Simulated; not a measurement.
Results of a calculation; reference values are marked as such.
Problem. All-electron atom: the francium ion Fr27+ in [Kr] 4d10 4f14 (the NIST ground configuration). Level of theory: Dirac Kohn-Sham, PBE, spin-unpolarised, spherical densities, point nucleus (a radial shooting solver on a logarithmic mesh with Libxc functionals). Some entries of the table are withheld. Estimate them.

| orbital | occ. | eigenvalue (hartree) | <r^2> (bohr^2) | <r> (bohr) |
|---|---|---|---|---|
| 1s1/2 | 2 | -3747.393 | 0.0003051 | 0.01479 |
| 2s1/2 | 2 | -707.0513 | 0.004536 | 0.06142 |
| 2p1/2 | 2 | -681.5183 | 0.003161 | (1) |
| 2p3/2 | 4 | -574.4578 | 0.004332 | (2) |
| 3s1/2 | 2 | -194.1669 | 0.02928 | 0.1596 |
| 3p1/2 | 2 | -182.6213 | 0.02645 | 0.1503 |
| 3p3/2 | 4 | -158.2537 | 0.03263 | 0.1676 |
| 3d3/2 | 4 | -139.6936 | 0.02464 | 0.1449 |
| 3d5/2 | 6 | -134.6048 | 0.02630 | 0.1501 |
| 4s1/2 | 2 | -66.27534 | 0.1360 | 0.3471 |
| 4p1/2 | 2 | -61.14925 | 0.1362 | (3) |
| 4p3/2 | 4 | -54.85374 | 0.1634 | (4) |
| 4d3/2 | 4 | -46.58825 | 0.1633 | 0.3770 |
| 4d5/2 | 6 | -45.39394 | 0.1718 | 0.3869 |
| 4f5/2 | 6 | -34.57186 | 0.1639 | 0.3754 |
| 4f7/2 | 8 | -34.26529 | 0.1677 | 0.3801 |

Solution. 
(1) 2p1/2 <r> (bohr): 0.05008
(2) 2p3/2 <r> (bohr): 0.05963
(3) 4p1/2 <r> (bohr): 0.3461
(4) 4p3/2 <r> (bohr): 0.3796

The run behind this needed 0.12 s (wall time) on one thread (processor not recorded).
